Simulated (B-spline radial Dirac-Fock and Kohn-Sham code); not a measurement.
**Compton profile of Es⁵⁷⁺**

System: einsteinium as Es⁵⁷⁺, configuration [Kr] 4d6.

Input of the calculation (task.json; shells as n, l, electrons):

```json
{"items": [{
  "Z": 99,
  "q": 57,
  "cfg": [[1, 0, 2], [2, 0, 2], [2, 1, 6], [3, 0, 2], [3, 1, 6], [3, 2, 10], [4, 0, 2], [4, 1, 6], [4, 2, 6]],
  "A": 252,
  "rrms": 5.8505,
  "do": ["scatter"],
  "s": [0.0, 0.05, 0.1, 0.15, 0.2, 0.25, 0.3, 0.35, 0.4, 0.45, 0.5, 0.6, 0.7, 0.8, 0.9, 1.0, 1.1, 1.2, 1.4, 1.6, 1.8, 2.0, 2.5, 3.0, 3.5, 4.0, 5.0, 6.0],
  "pz": [0, 0.1, 0.14, 0.2, 0.27, 0.38, 0.53, 0.74, 1.0, 1.5, 2.0, 2.8, 4.0, 5.5, 7.7, 11.0, 15.0, 21.0, 29.0, 41.0, 57.0],
  "hv_scatter": [5000, 8047.8, 10000, 17479.3, 30000, 100000, 200000, 1000000]
}]}
```

Command: `python xray_run.py task.json out`

Model: the impulse approximation on configuration-average Dirac-Fock orbitals. Program: a radial finite-basis atomic code. pz is in atomic units of momentum; subshell profiles are per electron, for a selection of subshells; open shells are spread over both j values by their weights.

```tsv
pz	J total	J 2s1/2	J 3d5/2	J 4d3/2	J 4d5/2
0	1.473	0.0238	0.0225	0.0449	0.0460
0.74	1.468	0.0238	0.0225	0.0449	0.0460
1	1.464	0.0237	0.0225	0.0449	0.0460
1.5	1.451	0.0237	0.0225	0.0449	0.0460
2	1.433	0.0236	0.0225	0.0449	0.0460
2.8	1.393	0.0234	0.0225	0.0448	0.0459
4	1.308	0.0229	0.0225	0.0443	0.0453
5.5	1.166	0.0221	0.0225	0.0419	0.0426
7.7	0.9314	0.0207	0.0222	0.0335	0.0333
11	0.6468	0.0179	0.0210	0.0158	0.0150
15	0.4486	0.0141	0.0176	0.00448	0.00420
21	0.2743	0.00877	0.0108	0.00267	0.00283
29	0.1460	0.00392	0.00434	0.00186	0.00180
41	0.06444	0.00107	0.000923	0.000520	0.000447
57	0.02683	0.000559	0.000128	8.33e-05	6.29e-05
```

J(0) = 1.473. The 4p3/2 subshell gives the largest part, 17 %.

Mean momentum ⟨p⟩ by subshell (a.u.): 1s1/2 129, 2s1/2 45.8, 2p1/2 59.0, 2p3/2 45.1, 3s1/2 22.7, 3p1/2 26.9, 3p3/2 22.9, 3d3/2 27.3, 3d5/2 26.1, 4s1/2 13.5, 4p1/2 15.2, 4p3/2 13.7, 4d3/2 15.5, 4d5/2 15.1.
